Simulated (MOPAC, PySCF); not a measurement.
dipyrimidinyl-diphenyl diode `Sc1ccc(-c2ccc(-c3ncc(-c4ncc(S)cn4)cn3)cc2)cc1`, neutral singlet in the gas phase. 

Cartesian coordinates (Å):
SMILES: Sc1ccc(-c2ccc(-c3ncc(-c4ncc(S)cn4)cn3)cc2)cc1
```xyz
40

S      9.2532    -0.4838     0.6803
C      7.4864    -0.3554     0.6075
C      6.8345    -0.8515    -0.5429
C      5.4435    -0.7799    -0.6527
C      4.6461    -0.2108     0.3685
C      3.1729    -0.1373     0.2459
C      2.4468    -1.1237    -0.4660
C      1.0575    -1.0586    -0.5813
C      0.3365     0.0017     0.0115
C     -1.1349     0.0730    -0.1092
N     -1.7586    -0.9236    -0.7829
C     -3.0853    -0.8548    -0.8856
C     -3.8397     0.2025    -0.3294
C     -5.3066     0.2720    -0.4475
N     -5.9326     1.3375     0.1013
C     -7.2585     1.3983    -0.0058
C     -8.0136     0.3983    -0.6641
S     -9.7680     0.5398    -0.7698
C     -7.2589    -0.6705    -1.2014
N     -5.9340    -0.7345    -1.0969
C     -3.0880     1.1884     0.3485
N     -1.7616     1.1300     0.4619
C      1.0503     0.9920     0.7225
C      2.4394     0.9209     0.8366
C      5.3154     0.2836     1.5122
C      6.7062     0.2137     1.6363
H      9.3974     0.0997     1.9022
H      7.4249    -1.2890    -1.3626
H      4.9647    -1.1501    -1.5715
H      2.9840    -1.9738    -0.9122
H      0.4940    -1.8302    -1.1248
H     -3.6040    -1.6621    -1.4312
H     -7.7594     2.2741     0.4464
H     -9.9581    -0.6240    -1.4529
H     -7.7621    -1.4998    -1.7343
H     -3.6093     2.0452     0.8096
H      0.4830     1.8190     1.1726
H      2.9764     1.7185     1.3713
H      4.7308     0.7085     2.3418
H      7.1895     0.5971     2.5483
```
Charge 0, multiplicity 1.

All levels are single points at this geometry (PBE-D3(BJ)/def2-SVP); Pople sets use spherical d functions. Orbital energies aren't observables, and empty levels follow the basis.

```tsv
level	HOMO (eV)	LUMO (eV)	gap (eV)	dipole (D)	vertical IE, Delta-SCF (eV)
CAM-B3LYP-D3(BJ)/def2-SVP in PySCF	-6.95	-1.22	5.72	3.85	7.35
PBE-D3(BJ)/def2-SVP in PySCF	-5.06	-2.91	2.15	3.08	–
B3LYP/6-31G* in PySCF	-5.58	-2.15	3.43	3.31	6.83
PBE/6-31G* in PySCF	-4.95	-2.75	2.20	2.93	–
HF/6-31G* in PySCF	-7.48	1.23	8.71	3.36	–
AM1 in MOPAC	-8.36	-1.39	6.97	3.14	–
PM3 in MOPAC	-8.52	-1.63	6.89	3.51	–
PM6 in MOPAC	-8.58	-1.66	6.92	3.05	–
PM7 in MOPAC	-8.56	-1.71	6.85	3.23	–
```
